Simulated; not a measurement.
A set of 12 reactions (substitution), with CCSD(T)/CBS values in kJ/mol:

| reaction | ΔE |
| --- | --- |
| `CN[SiH](O)O` + `C=C[Si](N)(O)F` → `C=C[Si](N)(F)OC` + `N[SiH](O)O` | 16.2 |
| `COB(N)O` + H–F → `CF` + `NB(O)O` | 5.4 |
| `FC(I)[CH2][GaH2]` + `O[SiH3]` → `FC(I)O[SiH3]` + `[CH3][GaH2]` | 37.4 |
| `C[Si](F)(F)Cl` + `N=C(O)F` → `C/N=C(/O)F` + `F[SiH](F)Cl` | 88.9 |
| `C[S][GeH]([CH3])[Cl]` + `CBO` → `CBOC` + `[CH3][GeH]([SH])[Cl]` | 33.6 |
| `FC[C]1=[CH][AlH]1` + HBr → `Br[C]1=[CH][AlH]1` + `CF` | 12.1 |
| `CCSC` + H₂Te → `CC[TeH]` + CH₃SH | -6.5 |
| `N=CO` + `[SH][SnH3]` → `N=C[S][SnH3]` + H₂O | 13.7 |
| `ClC[TeH]` + `[OH][GeH3]` → `[GeH3][O]C[TeH]` + HCl | 16.3 |
| `C[SiH](F)CN` + `O=CO` → `COC=O` + `NC[SiH2]F` | 93.6 |
| `OC[SiH2]F` + `C=N` → `C=NCO` + `F[SiH3]` | 16.5 |
| `C=CO[Si](F)(F)F` + `CBO` → `C=COBC` + `O[Si](F)(F)F` | 2.8 |

Program: an electronic-structure code. Geometries: PBE0-D4/def2-TZVP. ΔE: electronic, gas phase. CCSD(T)/CBS adds triple-zeta CCSD(T) − MP2 to the extrapolated MP2 energy (def2 sets, frozen cores). This one scheme is used for every species. Functionals use def2-TZVPP. Elements past krypton have def2 core potentials. For Br, Ga, Ge, I, Sn, Te outer-core shells are correlated without core-valence functions, which leaves a few kJ/mol of doubt a bond. Scalar relativity is left out up to krypton. Each species was taken in one conformer, which may not be the lowest. Close contacts that the SMILES don't draw, and that count in the energies: Ga···I 3.02 Å in `FC(I)[CH2][GaH2]`.

(1) Give the mean, mean absolute and largest difference (level minus CCSD(T)/CBS, kJ/mol) for: PBE-D4, r2SCAN-D4, PBE0-D4, ωB97M-V, r2SCAN, PBE0, HF/def2-TZVPP, CCSD/def2-TZVPP, HF/def2-QZVPP, MP2/def2-QZVPP, SCS-MP2/def2-QZVPP, HF/CBS(def2), MP2/CBS(def2), CCSD/CBS(def2). (Best estimate.)

The largest T1 diagnostic in the set is 0.016, for `O=CO` (customary mark 0.02).

CCSD(T)/CBS is a level of theory with its own doubt, and the functionals carry their triple-zeta basis error, so these figures describe this set and don't rank the functionals.

## Answers

(1) The calculation gave: 
| level | mean | mean absolute | largest |
| --- | --- | --- | --- |
| PBE-D4 | -1.1 | 3.3 | -9.4 |
| r2SCAN-D4 | -0.4 | 4.5 | -10.3 |
| PBE0-D4 | 0.6 | 3.4 | 9.1 |
| ωB97M-V | 1.2 | 5.1 | 14.6 |
| r2SCAN | -0.6 | 4.6 | -10.8 |
| PBE0 | -0.1 | 4.0 | 13.5 |
| HF/def2-TZVPP | -3.9 | 12.3 | 34.6 |
| CCSD/def2-TZVPP | -0.8 | 4.1 | 11.8 |
| HF/def2-QZVPP | -4.3 | 12.5 | 34.1 |
| MP2/def2-QZVPP | 0.6 | 3.1 | -5.8 |
| SCS-MP2/def2-QZVPP | -1.5 | 2.4 | -5.1 |
| HF/CBS(def2) | -4.3 | 12.5 | 34.0 |
| MP2/CBS(def2) | 1.2 | 4.1 | 7.1 |
| CCSD/CBS(def2) | 0.2 | 1.4 | 5.1 |

Wall times of runs on species here (2 to 15 atoms): PBE-D4/def2-TZVPP single point (46 runs), 0.2 to 5.5 s each on 2 to 4 threads, plus one NVIDIA H100 GPU for 2 of the runs; B97M-V/def2-TZVPP single point (39 runs), 0.45 to 32 s each on 2 to 4 threads, plus one NVIDIA H100 GPU for one of the runs; MP2/def2-QZVPP single point (31 runs), 3.7 to 48 s each on 2 to 4 threads, plus one NVIDIA H100 GPU for 4 of the runs; PBE0-D4/def2-TZVP vibrational analysis (39 runs), 0.8 s to 4.7 min each on 2 to 4 threads, plus one NVIDIA H100 GPU for 3 of the runs. They ran on various AMD EPYC, Arm Neoverse and Intel Xeon processors (where recorded). Some hosts and some GPUs were shared, so the times are rough. The program was a development build.
